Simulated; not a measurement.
Values are calculated unless marked as measured or tabulated.
Kinetic energies: the exact non-interacting value of the Kohn-Sham orbitals and orbital-free approximations, in hartree. Species: No [Rn] 5f14 7s2; Be2+ [He]; Cu [Ar] 3d10 4s1. Level of theory: non-relativistic Kohn-Sham, LDA (Slater exchange, Perdew-Wang correlation), spin-polarised, spherical densities, point nucleus (a radial shooting solver on a logarithmic mesh with Libxc functionals). Every spin shell is full or empty, so the densities are truly spherical. Functionals are evaluated on that one density, not self-consistently.

[
 {"functional": "exact", "No": "32775.1", "Be2+": "13.3442", "Cu": "1635.99"},
 {"functional": "Thomas-Fermi", "No": "31380", "Be2+": "12.086", "Cu": "1530.3"},
 {"functional": "von Weizsacker", "No": "10681", "Be2+": "13.344", "Cu": "815.62"},
 {"functional": "TF + vW/9", "No": "32567", "Be2+": "13.568", "Cu": "1620.9"},
 {"functional": "TF + vW/5", "No": "33516", "Be2+": "14.754", "Cu": "1693.4"},
 {"functional": "LC94", "No": "32787", "Be2+": "13.512", "Cu": "1633.4"},
 {"functional": "APBEK", "No": "32792", "Be2+": "13.497", "Cu": "1634.9"},
 {"functional": "revAPBEK", "No": "32832", "Be2+": "13.615", "Cu": "1638.9"},
 {"functional": "Perdew 92", "No": "32569", "Be2+": "13.571", "Cu": "1621.1"},
 {"functional": "LKT", "No": "37533", "Be2+": "21.502", "Cu": "2021.6"},
 {"functional": "PG1", "No": "36475", "Be2+": "20.504", "Cu": "1941.3"}
]

Timing: 3 timed runs behind this took 0.04 to 0.24 s of wall time each, on one thread (processor not recorded).
